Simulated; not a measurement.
Values are calculated unless marked as measured or tabulated.
Exchange energies: the exact (Fock) value of the Kohn-Sham orbitals and density-functional approximations, in hartree. Species: Hs2+ [Rn] 5f14 6d5 7s1; Bh [Rn] 5f14 6d5 7s2; Pb3+ [Xe] 4f14 5d10 6s1; Cs [Xe] 6s1; Be+ [He] 2s1. Code: a radial shooting solver on a logarithmic mesh with Libxc functionals. Model: non-relativistic Kohn-Sham, exchange-only LDA, spin-polarised, spherical densities, point nucleus. Every spin shell is full or empty, so the densities are truly spherical. Functionals are evaluated on that one density, not self-consistently.

| functional | Hs2+ | Bh | Pb3+ | Cs | Be+ |
|---|---|---|---|---|---|
| exact | -560.793 | -552.857 | -358.249 | -183.890 | -2.46753 |
| LDA | -542.17 | -534.48 | -344.74 | -175.29 | -2.1367 |
| RPBE | -559.41 | -551.55 | -357.41 | -183.43 | -2.4787 |
| WC | -557.68 | -549.83 | -356.01 | -182.37 | -2.3872 |
| AM05 | -543.01 | -535.30 | -345.45 | -175.84 | -2.2102 |
| SOGGA | -551.81 | -544.02 | -351.82 | -179.83 | -2.3259 |
| B86b | -560.59 | -552.72 | -358.21 | -183.86 | -2.4605 |
| APBE | -561.77 | -553.89 | -359.07 | -184.42 | -2.4771 |
| TASK | -551.76 | -543.90 | -351.82 | -179.83 | -2.4387 |

Cost: 5 timed runs behind this took 0.17 to 0.78 s of wall time each (median 0.61 s), on one thread (processor not recorded).
